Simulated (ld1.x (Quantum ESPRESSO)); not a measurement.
**PBE TM dataset for U, scalar-relativistic all-electron reference.**

```json
{
  "Element": "uranium (U)",
  "Generator": "ld1.x (Quantum ESPRESSO) 7.5",
  "Type": "norm-conserving Troullier–Martins (Kleinman–Bylander form)",
  "Functional": "PBE",
  "Relativity": "scalar-relativistic",
  "Frozen core": "[Rn]",
  "Valence charge": "6",
  "Reference configuration": "5f3 6d1 7s2 7p0",
  "Partial waves": "7s (bound): rc 3.45 bohr; 7p (bound, empty): rc 3.45 bohr; 6d (bound): rc 4.00 bohr; 5f (bound): rc 1.70 bohr",
  "Local potential": "all-electron potential smoothed inside 2.30 bohr (lloc = -2)",
  "Core correction": "a·sin(br)/r model core inside 1.25 bohr"
}
```

All-electron outer shells of the reference configuration (PBE, scalar-relativistic, ld1.x):

| shell | level (eV) | outermost node (bohr) | outermost maximum (bohr) |
| --- | --- | --- | --- |
| 6s | -47.86 | 0.78 | 1.35 |
| 6p | -23.24 | 0.89 | 1.61 |
| 7s | -4.23 | 1.75 | 3.50 |
| 5f | -3.34 | 0.44 | 1.05 |
| 6d | -2.33 | 1.07 | 2.41 |
| 7p | -1.15 | 2.22 | 4.97 |

What the tests gave:

* Cutoffs needed: 90 Ry and 100 Ry (the cutoffs (Ry, on a coarse ladder) from which the occupation-weighted sum of valence levels, in a spherical-Bessel basis at the reference potential, stays within 10 and 1 mRy of its value at 400 Ry)
* Ghost test: ghost states, extra bound levels that the all-electron valence spectrum of the same l lacks: s at -21.2 eV, p at -3.6 eV; a true bound ghost makes a file unfit for plane-wave use (spherical-Bessel basis up to 400 Ry, 20 bohr box)
* Configuration tests: 1 of 7 tests not solved or not reliable; not counted: 5f2 6d2 7s2 7p0 (solver errors, printed error -160 eV)

Generation and tests took about 3.6 s on one core of a shared server CPU.
